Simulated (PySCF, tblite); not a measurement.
Isomers of C5H11NO3Si. Level: GFN2-xTB in tblite, geometry and Hessian alike; calculated harmonic values, unscaled, isolated species. Against measured fundamentals such values can be off by several per cent, at times by over 20. Modes of hydrogen on silicon can be 10 to 20 % off. One conformer each.

Electronic energies: PBE0/pcSseg-1 single points on the GFN2-xTB geometries (PySCF, gas phase).

```csv
SMILES,"electronic energy, lowest = 0 (kJ/mol)"
C=C(CO[Si@H](N)O)C(C)=O,91.5
O=CCO[Si@@H](O)[C@H]1CCN1,263.5
COC[C@@H]1C[Si@@H](C(N)=O)O1,285.3
CC(=O)N[SiH]1OCCCO1,0.0
```

Q: How do GFN2-xTB zero-point energies change the relative energies?

A: 
```tsv
SMILES	ZPE (kJ/mol)	of it from modes above 1550 cm⁻¹	electronic (kJ/mol)	with ZPE, lowest = 0 (kJ/mol)	lowest mode (cm⁻¹)	rings
CC(=O)N[SiH]1OCCCO1	430.5	205.6	0.0	0.0	44	1
C=C(CO[Si@H](N)O)C(C)=O	415.6	223.7	91.5	76.6	18	0
O=CCO[Si@@H](O)[C@H]1CCN1	420.0	205.1	263.5	253.0	50	1
COC[C@@H]1C[Si@@H](C(N)=O)O1	422.0	206.7	285.3	276.8	39	1
```

The zero-point energies span 14.9 kJ/mol, from `C=C(CO[Si@H](N)O)C(C)=O` to `CC(=O)N[SiH]1OCCCO1`. The order is unchanged.

Q: And how do the electronic energies of GFN2-xTB itself compare?

A: `CC(=O)N[SiH]1OCCCO1` 0.0; `C=C(CO[Si@H](N)O)C(C)=O` 181.9; `O=CCO[Si@@H](O)[C@H]1CCN1` 292.6; `COC[C@@H]1C[Si@@H](C(N)=O)O1` 377.0 kJ/mol, lowest = 0. Against the energies above, taken from the same isomer `CC(=O)N[SiH]1OCCCO1`, the largest difference is 91.7 kJ/mol.

Q: What do entropy and thermal enthalpy add at 298.15 K and 1 bar (rigid rotor, harmonic oscillator, one conformer each)?

A: 
```tsv
SMILES	point group	symmetry number	S (J/(mol K))	H − H(0) (kJ/mol)	ZPE + H − H(0) − TS (kJ/mol)
CC(=O)N[SiH]1OCCCO1	C1	1	446.5	32.60	330.0
O=CCO[Si@@H](O)[C@H]1CCN1	C1	1	461.5	34.60	317.0
COC[C@@H]1C[Si@@H](C(N)=O)O1	C1	1	467.8	34.80	317.4
```

Not tabulated: `C=C(CO[Si@H](N)O)C(C)=O` (lowest mode only 18 cm⁻¹).

Wall time of the runs with 21 atoms in the input: PBE0/pcSseg-1 NMR shielding in PySCF (4 runs), 95 s to 3 min each. They ran on one thread of various Arm Neoverse and Intel Xeon processors. Each time covers all that its run computed. The hosts were shared, so the times are rough.
